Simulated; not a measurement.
A set of 12 reactions (ligand exchange), with CCSD(T)/CBS values in kJ/mol:

| reaction | ΔE |
| --- | --- |
| `[SiH3][SiH2][GaH2]` + `CCN` → `CC[NH][GaH2]` + `[SiH3][SiH3]` | -37.3 |
| `[CH3][Zn][N](C)C` + H–F → `[CH3][Zn][F]` + `CNC` | -78.4 |
| `BCBCC` + `C=CS` → `BSC=C` + `CBCC` | -91.2 |
| `[SiH3]CC[SiH3]` + `O[SiH](Br)O[SiH3]` → `[SiH3]O[SiH](Br)O[SiH3]` + `CC[SiH3]` | -113.7 |
| `BN[Si](C)(O)F` + `Cl[SiH2][SeH]` → `B[Se][SiH2]Cl` + `C[Si](N)(O)F` | 43.1 |
| `N[SiH](F)P` + `PBS` → `PBSP` + `N[SiH2]F` | 18.3 |
| `[SiH3][SiH]1CSS1` + `C=C[Si](O)(O)O` → `C=C[Si](O)(O)O[SiH3]` + `C1[SiH2]SS1` | -98.6 |
| `CB/C=C/Br` + `C=N` → `C=NBC` + `C=CBr` | -77.9 |
| `[CH3][Zn][CH2][CH2][GeH3]` + H–F → `[F][GeH3]` + `C[CH2][Zn][CH3]` | -59.0 |
| `[CH3][In]([CH3])[CH3]` + H–F → `[CH3][In]([CH3])[F]` + CH₄ | -117.1 |
| `C=CN(C)[SiH2]Cl` + `C=CN[SiH3]` → `C=CN([SiH3])[SiH2]Cl` + `C=CNC` | 18.6 |
| `[CH3][GeH2][C]1=CC1` + CH₃NH₂ → `C[NH][GeH2][CH3]` + `C1=CC1` | 7.8 |

Program: an electronic-structure code. Geometries: PBE0-D4/def2-TZVP. ΔE: electronic, gas phase. CBS: MP2 limit from def2 TZ/QZ plus the TZ coupled-cluster correction, frozen cores. This one scheme is used for every species. Functionals use def2-TZVPP. B3LYP here is the variant with VWN-RPA as its local correlation; programs differ in this. Elements past krypton have def2 core potentials. For Br, Ga, Ge, In, Se outer-core shells are correlated without core-valence functions, which leaves a few kJ/mol of doubt a bond. Scalar relativity is left out up to krypton. Each species was taken in one conformer, which may not be the lowest. Close contacts that the SMILES don't draw, and that count in the energies: S···Si 2.66 Å in `[SiH3][SiH]1CSS1`; S···Si 2.66 Å in `C1[SiH2]SS1`.

(1) Give the mean, mean absolute and largest difference (level minus CCSD(T)/CBS, kJ/mol) for: r2SCAN-D4, ωB97X-V, ωB97M-V, B2PLYP, PBE, B3LYP, SCS-MP2/def2-TZVPP, CCSD/def2-TZVPP, CCSD(T)/def2-TZVPP, MP2/def2-QZVPP, SCS-MP2/def2-QZVPP, HF/CBS(def2), MP2/CBS(def2), CCSD/CBS(def2). (Best estimate.)

The largest T1 diagnostic in the set is 0.016, for `PBSP` (customary mark 0.02).

CCSD(T)/CBS is a level of theory with its own doubt, and the functionals carry their triple-zeta basis error, so these figures describe this set and don't rank the functionals.

Results:

(1) The calculation gave: 
```json
{"level": "r2SCAN-D4", "mean": "-2.1", "mean absolute": "6.1", "largest": "-15.4"}
{"level": "ωB97X-V", "mean": "-2.1", "mean absolute": "4.9", "largest": "-17.8"}
{"level": "ωB97M-V", "mean": "-1.3", "mean absolute": "4.3", "largest": "-13.2"}
{"level": "B2PLYP", "mean": "-4.4", "mean absolute": "5.9", "largest": "-21.9"}
{"level": "PBE", "mean": "1.4", "mean absolute": "9.7", "largest": "25.3"}
{"level": "B3LYP", "mean": "-5.5", "mean absolute": "8.6", "largest": "-30.3"}
{"level": "SCS-MP2/def2-TZVPP", "mean": "-2.7", "mean absolute": "4.4", "largest": "-12.8"}
{"level": "CCSD/def2-TZVPP", "mean": "-0.2", "mean absolute": "2.8", "largest": "-8.9"}
{"level": "CCSD(T)/def2-TZVPP", "mean": "0.9", "mean absolute": "2.0", "largest": "5.0"}
{"level": "MP2/def2-QZVPP", "mean": "-0.6", "mean absolute": "3.2", "largest": "7.3"}
{"level": "SCS-MP2/def2-QZVPP", "mean": "-3.5", "mean absolute": "4.6", "largest": "-12.4"}
{"level": "HF/CBS(def2)", "mean": "-11.7", "mean absolute": "16.6", "largest": "-47.5"}
{"level": "MP2/CBS(def2)", "mean": "-0.6", "mean absolute": "3.2", "largest": "6.6"}
{"level": "CCSD/CBS(def2)", "mean": "-1.0", "mean absolute": "2.2", "largest": "-5.2"}
```

Wall-clock times of runs on species here (2 to 15 atoms): PBE0-D4/def2-TZVPP single point (46 runs), 0.15 to 11 s each on 2 to 4 threads, plus one NVIDIA H100 GPU for 6 of the runs; wB97X-V/def2-TZVPP single point (46 runs), 0.4 to 24 s each on 2 to 4 threads, plus one NVIDIA H100 GPU for 6 of the runs; wB97M-V/def2-TZVPP single point (46 runs), 0.55 to 34 s each on 2 to 4 threads, plus one NVIDIA H100 GPU for 6 of the runs; MP2/def2-QZVPP single point (36 runs), 3.4 to 59 s each on 2 to 4 threads, plus one NVIDIA H100 GPU for 6 of the runs; CCSD(T)/def2-QZVPP single point (5 runs), 0.75 s to 5.6 min each on 2 to 4 threads, plus one NVIDIA H100 GPU for one of the runs; PBE0-D4/def2-TZVP vibrational analysis (36 runs), 1.2 s to 6 min each on 2 to 4 threads, plus one NVIDIA H100 GPU for 5 of the runs. They ran on various AMD EPYC, Arm Neoverse and Intel Xeon processors (where recorded). Some hosts and some GPUs were shared, and the program was a development build.
